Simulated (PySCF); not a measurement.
Compound: Ag(py)(N(SiH3)2), C₅H₁₁AgN₂Si₂ (singlet state).
Structure used (PBE0-D3(BJ)/def2-SVP), in Å, numbered top down from 1:
```
atom  x, y, z in Å
Ag1   -0.043    0.007   -0.691
N2    -0.019   -0.007    1.444
C3     1.140   -0.091    2.111
C4     1.201   -0.094    3.500
C5     0.016   -0.006    4.224
C6    -1.188    0.081    3.530
C7    -1.161    0.077    2.141
H8     2.048   -0.158    1.508
H9     2.169   -0.164    3.998
H10    0.030   -0.005    5.316
H11   -2.143    0.151    4.053
H12   -2.083    0.142    1.559
N13   -0.068    0.009   -2.726
Si14  -0.006    1.524   -3.537
Si15  -0.035   -1.506   -3.540
H16    1.269    1.753   -4.307
H17   -0.116    2.659   -2.558
H18   -1.117    1.707   -4.537
H19   -1.147   -1.662   -4.545
H20   -0.172   -2.641   -2.565
H21    1.237   -1.761   -4.306
```

Jobs on this species (21 atoms, 130 electrons) with PySCF (density fitting). Hardware of each: one thread, Arm Neoverse V1 (aarch64), shared host. Other jobs ran on the host; a repeat could differ by tens of per cent or more. Peak memory is the resident size of the whole Python process, interpreter and libraries included.

Problem. Rank these jobs by wall time, shortest first.
A. PBE0-D3(BJ)/def2-SVP, grid level 1; geometry optimisation from a GFN2-xTB start shaken at random; 220 basis functions
B. B3LYP/pcSseg-1 (def2-TZVP on Ag); shieldings, ring-centre shieldings; 262 basis functions
C. CAM-B3LYP/def2-SVPD; 10 singlets by full TDDFT, 4 Tamm–Dancoff triplets, polarisability, density and orbital grids written; 310 basis functions

Solution. B (94 s), C (4.3 min), A (8.1 min).

All jobs:

| level and settings | work | basis functions | SCF cycles | wall time | peak memory |
| --- | --- | --- | --- | --- | --- |
| B3LYP/pcSseg-1 (def2-TZVP on Ag) | shieldings, ring-centre shieldings | 262 | 18 | 94 s | 1.5 GiB |
| PBE0/pcSseg-1 (def2-TZVP on Ag) | shieldings, ring-centre shieldings, charges and field gradients, density and orbital grids written | 262 | 17 | 2.1 min | 1.5 GiB |
| CAM-B3LYP/def2-SVPD | 10 singlets by full TDDFT, 4 Tamm–Dancoff triplets, polarisability, density and orbital grids written | 310 | 16 | 4.3 min | 2.0 GiB |
| PBE0-D3(BJ)/def2-SVP, grid level 1 | geometry optimisation from a GFN2-xTB start shaken at random | 220 | 89 | 8.1 min | 1.2 GiB |

Problem. What do all jobs in the table cost together?

Solution. About 16 min; the longest takes about 50 % of that, and about 5.2 times as long as the shortest.
